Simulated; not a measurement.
Consider the cleavage of the B–B bond: `BB(C)Cl` + `BN` → `BNB` + `CBCl`.

Calculated with an electronic-structure code (gas phase, PBE0-D4/def2-TZVP geometries, no zero-point term in ΔE). CBS: MP2 limit from def2 TZ/QZ plus the TZ coupled-cluster correction, frozen cores. This one scheme is used for every species. DFT in def2-TZVPP.

Is it downhill or uphill in electronic energy at CCSD(T)/CBS, and by how much? (Best estimate.)

The calculation gave: Downhill: ΔE = -116.5 kJ/mol.

What do these levels give: BLYP-D4, PBE0-D4, r2SCAN0-D4, ωB97X-V, PBE-QIDH, r2SCANh, CAM-B3LYP, HF/def2-SVP, MP2/def2-SVP, MP2/def2-TZVPP, CCSD/def2-TZVPP, MP2/CBS(def2)? (Estimate.)

The program gave: BLYP-D4 -110.0, PBE0-D4 -108.9, r2SCAN0-D4 -114.0, ωB97X-V -113.8, PBE-QIDH -117.5, r2SCANh -111.8, CAM-B3LYP -118.9, HF/def2-SVP -135.2, MP2/def2-SVP -134.6, MP2/def2-TZVPP -123.7, CCSD/def2-TZVPP -118.5, MP2/CBS(def2) -122.3 kJ/mol.

Largest T1 diagnostic among the species: 0.012.

At CCSD(T), def2-SVP lies −11.7 kJ/mol from the extrapolated value and def2-TZVPP −1.5 kJ/mol. In def2-TZVPP, CCSD(T) changes the Hartree–Fock value by +10.6 kJ/mol (the triples alone add +0.6 kJ/mol) and MP2 changes it by +4.8 kJ/mol. From PBE to PBE0 (25 % exact exchange), in def2-TZVPP and without D4, ΔE moves by −5.4 kJ/mol.

Wall times of runs on species here (6 to 9 atoms): CCSD(T)/def2-SVP single point (4 runs), 0.35 to 2.9 s each; PBE0-D4/def2-TZVP vibrational analysis (4 runs), 9 s to 2.2 min each. They ran on 2 threads of Arm Neoverse V1 (where recorded). Some hosts were shared with other jobs. The program was a development build.
